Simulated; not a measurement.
Results of a calculation; reference values are marked as such.
Task: Np II, configuration [Rn] 5f4 6d1 7s1. Code: a radial shooting solver on a logarithmic mesh with Libxc functionals. Model: scalar-relativistic Kohn-Sham, PBE, spin-polarised, spherical densities, finite nucleus; open shells are filled with parallel spins first (spin-orbit coupling, left out, can overturn this in heavy ions); Fermi nuclear charge, rms radius 5.7436 fm. Some entries of the table are withheld. Estimate them.

orbital  occ.  eigenvalue (eV)  <r> (bohr)  <1/r> (bohr^-1)
1s up       1        -119030.6     0.01344            125.0
1s down     1        -119030.6     0.01344            125.0
2s up       1        -22356.64     0.05640            29.47
2s down     1        -22356.62     0.05640            29.47
2p up       3        -18518.72     0.05269            24.49
2p down     3        -18518.70     0.05269            24.49
3s up       1        -5670.823      0.1455            10.86
3s down     1        -5670.440      0.1455            10.86
3p up       3        -4607.613      0.1500            9.458
3p down     3        -4607.214      0.1500            9.458
3d up       5        -3697.074      0.1365            8.764
3d down     5        -3696.759      0.1365            8.765
4s up       1        -1459.827      0.3148            4.742
4s down     1        -1459.565      0.3148            4.742
4p up       3        -1112.423      0.3394            4.163
4p down     3        -1112.204      0.3394            4.163
4d up       5        -766.9942      0.3520            3.761
4d down     5        -766.7535      0.3520            3.760
4f up       7        -402.8684      0.3474            3.418
4f down     7        -402.4901      0.3473            3.418
5s up       1        -331.8634      0.6536            2.144
5s down     1        -330.5741      0.6525            2.148
5p up       3        -224.0418      0.7362            1.847
5p down     3        -222.3251      0.7345            1.852
5d up       5        -111.5463      0.8627            1.534
5d down     5        -109.3723      0.8601            1.540
6s up       1         -56.8986       1.436           0.9187
6s down     1         -54.3989       1.440           0.9151
6p up       3         -30.9463       1.774           0.7281
6p down     3         -28.7159       1.783           0.7234
5f up       4         -11.2949       1.390              (1)
7s up       1          -9.9664       3.641           0.3441
5f down     0          -8.8306       1.407              (2)
6d up       1          -8.5232         (3)           0.4440
7s down     0          -8.2550       3.676           0.3402
6d down     0          -6.6818         (4)           0.4361
7p up       0          -5.7027       4.885           0.2544

Result: 
(1) 5f up <1/r> (bohr^-1): 0.9650
(2) 5f down <1/r> (bohr^-1): 0.9594
(3) 6d up <r> (bohr): 2.867
(4) 6d down <r> (bohr): 2.917

The calculation behind this took 0.33 s on one thread (processor not recorded).
